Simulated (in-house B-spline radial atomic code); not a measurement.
Whole-atom quantities along the 20-electron series, configuration [Ar] 3d2. Computed with a radial B-spline atomic code at the basis-set limit: non-relativistic Hartree-Fock, average of the configuration, point nuclei.

This level leaves out relativity, spin-orbit splitting included, which matters for heavy ions.

```json
{"ion": "Yb50+", "Z": "70", "E/Z² (Eh)": "-2.2668", "Σ<r²> (bohr²)": "0.5452", "n(0)/Z³ (bohr⁻³)": "0.71395", "Lamb diamagnetic shielding (ppm)": "5972.23", "repulsion over attraction": "0.056791"}
{"ion": "Lu51+", "Z": "71", "E/Z² (Eh)": "-2.2706", "Σ<r²> (bohr²)": "0.52761", "n(0)/Z³ (bohr⁻³)": "0.71429", "Lamb diamagnetic shielding (ppm)": "6062.96", "repulsion over attraction": "0.056034"}
{"ion": "Hf52+", "Z": "72", "E/Z² (Eh)": "-2.2744", "Σ<r²> (bohr²)": "0.51087", "n(0)/Z³ (bohr⁻³)": "0.71462", "Lamb diamagnetic shielding (ppm)": "6153.69", "repulsion over attraction": "0.055296"}
{"ion": "Ta53+", "Z": "73", "E/Z² (Eh)": "-2.278", "Σ<r²> (bohr²)": "0.49492", "n(0)/Z³ (bohr⁻³)": "0.71494", "Lamb diamagnetic shielding (ppm)": "6244.42", "repulsion over attraction": "0.054577"}
{"ion": "W54+", "Z": "74", "E/Z² (Eh)": "-2.2816", "Σ<r²> (bohr²)": "0.4797", "n(0)/Z³ (bohr⁻³)": "0.71525", "Lamb diamagnetic shielding (ppm)": "6335.16", "repulsion over attraction": "0.053877"}
{"ion": "Re55+", "Z": "75", "E/Z² (Eh)": "-2.285", "Σ<r²> (bohr²)": "0.46518", "n(0)/Z³ (bohr⁻³)": "0.71556", "Lamb diamagnetic shielding (ppm)": "6425.89", "repulsion over attraction": "0.053194"}
{"ion": "Os56+", "Z": "76", "E/Z² (Eh)": "-2.2884", "Σ<r²> (bohr²)": "0.45131", "n(0)/Z³ (bohr⁻³)": "0.71586", "Lamb diamagnetic shielding (ppm)": "6516.62", "repulsion over attraction": "0.052529"}
{"ion": "Ir57+", "Z": "77", "E/Z² (Eh)": "-2.2917", "Σ<r²> (bohr²)": "0.43805", "n(0)/Z³ (bohr⁻³)": "0.71615", "Lamb diamagnetic shielding (ppm)": "6607.35", "repulsion over attraction": "0.051879"}
{"ion": "Pt58+", "Z": "78", "E/Z² (Eh)": "-2.2949", "Σ<r²> (bohr²)": "0.42537", "n(0)/Z³ (bohr⁻³)": "0.71644", "Lamb diamagnetic shielding (ppm)": "6698.08", "repulsion over attraction": "0.051246"}
{"ion": "Au59+", "Z": "79", "E/Z² (Eh)": "?", "Σ<r²> (bohr²)": "?", "n(0)/Z³ (bohr⁻³)": "?", "Lamb diamagnetic shielding (ppm)": "?", "repulsion over attraction": "?"}
{"ion": "Hg60+", "Z": "80", "E/Z² (Eh)": "-2.3011", "Σ<r²> (bohr²)": "0.4016", "n(0)/Z³ (bohr⁻³)": "0.71699", "Lamb diamagnetic shielding (ppm)": "6879.54", "repulsion over attraction": "0.050023"}
{"ion": "Tl61+", "Z": "81", "E/Z² (Eh)": "-2.3041", "Σ<r²> (bohr²)": "0.39046", "n(0)/Z³ (bohr⁻³)": "0.71725", "Lamb diamagnetic shielding (ppm)": "6970.27", "repulsion over attraction": "0.049434"}
{"ion": "Pb62+", "Z": "82", "E/Z² (Eh)": "-2.3071", "Σ<r²> (bohr²)": "0.37978", "n(0)/Z³ (bohr⁻³)": "0.71751", "Lamb diamagnetic shielding (ppm)": "7061", "repulsion over attraction": "0.048857"}
{"ion": "Bi63+", "Z": "83", "E/Z² (Eh)": "-2.3099", "Σ<r²> (bohr²)": "0.36954", "n(0)/Z³ (bohr⁻³)": "0.71776", "Lamb diamagnetic shielding (ppm)": "7151.72", "repulsion over attraction": "0.048295"}
{"ion": "Po64+", "Z": "84", "E/Z² (Eh)": "-2.3127", "Σ<r²> (bohr²)": "0.3597", "n(0)/Z³ (bohr⁻³)": "0.71801", "Lamb diamagnetic shielding (ppm)": "7242.45", "repulsion over attraction": "0.047744"}
{"ion": "At65+", "Z": "85", "E/Z² (Eh)": "?", "Σ<r²> (bohr²)": "?", "n(0)/Z³ (bohr⁻³)": "?", "Lamb diamagnetic shielding (ppm)": "?", "repulsion over attraction": "?"}
{"ion": "Rn66+", "Z": "86", "E/Z² (Eh)": "-2.3181", "Σ<r²> (bohr²)": "0.34117", "n(0)/Z³ (bohr⁻³)": "0.71849", "Lamb diamagnetic shielding (ppm)": "7423.91", "repulsion over attraction": "0.046681"}
{"ion": "Fr67+", "Z": "87", "E/Z² (Eh)": "?", "Σ<r²> (bohr²)": "?", "n(0)/Z³ (bohr⁻³)": "?", "Lamb diamagnetic shielding (ppm)": "?", "repulsion over attraction": "?"}
{"ion": "Ra68+", "Z": "88", "E/Z² (Eh)": "-2.3233", "Σ<r²> (bohr²)": "0.32404", "n(0)/Z³ (bohr⁻³)": "0.71895", "Lamb diamagnetic shielding (ppm)": "7605.37", "repulsion over attraction": "0.045663"}
{"ion": "Ac69+", "Z": "89", "E/Z² (Eh)": "-2.3258", "Σ<r²> (bohr²)": "0.31595", "n(0)/Z³ (bohr⁻³)": "0.71917", "Lamb diamagnetic shielding (ppm)": "7696.1", "repulsion over attraction": "0.045171"}
{"ion": "Th70+", "Z": "90", "E/Z² (Eh)": "-2.3282", "Σ<r²> (bohr²)": "0.30817", "n(0)/Z³ (bohr⁻³)": "0.71939", "Lamb diamagnetic shielding (ppm)": "7786.82", "repulsion over attraction": "0.044689"}
{"ion": "Pa71+", "Z": "91", "E/Z² (Eh)": "-2.3306", "Σ<r²> (bohr²)": "0.30066", "n(0)/Z³ (bohr⁻³)": "0.7196", "Lamb diamagnetic shielding (ppm)": "7877.55", "repulsion over attraction": "0.044217"}
{"ion": "U72+", "Z": "92", "E/Z² (Eh)": "-2.333", "Σ<r²> (bohr²)": "0.29343", "n(0)/Z³ (bohr⁻³)": "0.71981", "Lamb diamagnetic shielding (ppm)": "7968.28", "repulsion over attraction": "0.043755"}
{"ion": "Np73+", "Z": "93", "E/Z² (Eh)": "-2.3353", "Σ<r²> (bohr²)": "0.28646", "n(0)/Z³ (bohr⁻³)": "0.72001", "Lamb diamagnetic shielding (ppm)": "8059.01", "repulsion over attraction": "0.043302"}
{"ion": "Pu74+", "Z": "94", "E/Z² (Eh)": "-2.3375", "Σ<r²> (bohr²)": "0.27974", "n(0)/Z³ (bohr⁻³)": "0.72021", "Lamb diamagnetic shielding (ppm)": "8149.73", "repulsion over attraction": "0.042859"}
{"ion": "Am75+", "Z": "95", "E/Z² (Eh)": "-2.3397", "Σ<r²> (bohr²)": "0.27325", "n(0)/Z³ (bohr⁻³)": "0.72041", "Lamb diamagnetic shielding (ppm)": "8240.46", "repulsion over attraction": "0.042424"}
```

Fill in the row of Au59+.

E/Z² (Eh): -2.2981; Σ<r²> (bohr²): 0.41323; n(0)/Z³ (bohr⁻³): 0.71671; Lamb diamagnetic shielding (ppm): 6788.81; repulsion over attraction: 0.050627.

Fill in the row of At65+.

E/Z² (Eh): -2.3154; Σ<r²> (bohr²): 0.35025; n(0)/Z³ (bohr⁻³): 0.71825; Lamb diamagnetic shielding (ppm): 7333.18; repulsion over attraction: 0.047207.

Fill in the row of Fr67+.

E/Z² (Eh): -2.3207; Σ<r²> (bohr²): 0.33244; n(0)/Z³ (bohr⁻³): 0.71872; Lamb diamagnetic shielding (ppm): 7514.64; repulsion over attraction: 0.046166.

With what power of Z does the column «Σ<r²> (bohr²)» change over this range?

A fit of the logarithm of its size against log Z from Z = 70 to 95 has slope -2.26. Unscreened non-relativistic hydrogenic orbitals would give -2.

Time and hardware: 26 timed runs behind this needed 0.03 to 0.05 s of wall time each (median 0.05 s), on one thread (processor not recorded).
